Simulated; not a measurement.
Stepwise reaction of `C[O][Y]([NH2])[O]C` with ammonia, as a gas-phase model of exchange steps in deposition or etching. ΔE in kJ/mol.

Computed with an electronic-structure code on PBE0-D4/def2-TZVP structures; ΔE is electronic, products minus reactants. CBS: MP2 limit from def2 TZ/QZ plus the TZ coupled-cluster correction, frozen cores. This one scheme is used for every species. Functionals use def2-TZVPP. B3LYP here is the variant with VWN-RPA as its local correlation; programs differ in this. Elements past krypton have def2 core potentials. For Y outer-core shells are correlated without core-valence functions, which leaves a few kJ/mol of doubt a bond. Each species was taken in one conformer, which may not be the lowest.

```
step                                                      reaction  PBE-D4  B3LYP-D4  ωB97M-V  CCSD(T)/CBS
   2  `C[O][Y]([NH2])[NH2]` + NH₃ → `[NH2][Y]([NH2])[NH2]` + CH₃OH    81.2      85.1     83.2         83.6
```

**Question.** Give the row of step 1, `C[O][Y]([NH2])[O]C` + NH₃ → `C[O][Y]([NH2])[NH2]` + CH₃OH. (Estimate.)

**Answer.** Computed: 
```json
{"step": "1", "reaction": "`C[O][Y]([NH2])[O]C` + NH₃ → `C[O][Y]([NH2])[NH2]` + CH₃OH", "PBE-D4": "82.7", "B3LYP-D4": "85.8", "ωB97M-V": "83.2", "CCSD(T)/CBS": "83.6"}
```

**Question.** By hand: ΔE of the 2 steps together at CCSD(T)/CBS.

**Answer.** (83.6) + (83.6) = 167.2 kJ/mol, or 83.6 kJ/mol a step.

In ΔE the steps differ by no more than 0.0 kJ/mol. All are uphill at CCSD(T)/CBS. PBE-D4 differs from CCSD(T)/CBS by -2.4 to -0.9 kJ/mol a step. Isolated molecules leave out the surface, adducts and barriers. Largest T1 diagnostic: 0.014.

Wall times of runs on species here (4 to 14 atoms): PBE0-D4/def2-TZVPP single point (5 runs), 0.46 to 8.5 s each on 2 to 4 threads, plus one NVIDIA H100 GPU for one of the runs; PBE0-D4/def2-TZVP vibrational analysis (4 runs), 7.5 s to 7 min each on 2 to 4 threads. They ran on various AMD EPYC and Arm Neoverse processors (where recorded). Some hosts and some GPUs were shared with other jobs. The program was a development build.
